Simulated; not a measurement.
A made-up structure of CH3BOS, closed shell:

```xyz
7
angstrom
S -0.8375 0.3871 -1.4624
C -0.3146 0.0335 0.1756
B 0.8527 -0.8912 0.4609
O 1.1010 0.4057 0.5556
H -1.2242 1.6614 -1.2683
H -1.4163 -0.8382 -1.5765
H 1.4328 -1.9151 0.5806
```

It is relaxed with PBE-D4/def2-SVP and then PBE0-D4/def2-TZVP. Atoms count as bonded within 1.22 times the sum of their covalent radii (H–H: 0.88 Å). The end point is not checked to be a true minimum.

(1) Does its bonding change? (A judgement: the text doesn't fix the answer.)

## Answers

(1) Computed: No: no bond forms or breaks.

Where it ends: The first stage lowers the energy by 1.51 eV in 16 steps. It ends as CH₃BOS ([SH2][C]1[BH][O]1):
```csv
atom,x (Å),y (Å),z (Å)
S1,-0.6720,0.6469,-1.3400
C2,-0.0054,0.3609,0.2665
B3,0.7902,-0.8696,0.5872
O4,1.5110,0.1818,0.1887
H5,-1.9322,0.8873,-0.9529
H6,-1.0963,-0.3751,-2.2006
H7,0.9985,-1.9890,0.9167
```

Labels in which every atom is bracketed show which atoms are joined, not bond orders.

For scale, one of the runs: PBE0-D4/def2-TZVP relaxation, 148 basis functions, launched by `dft run in.yaml --threads 2 --pin off --events-out ev --progress --plain --max-ram 4352MiB`. Hardware: 2 CPU threads of an Intel Xeon 6975P-C, shared host. Wall time about 24 s.
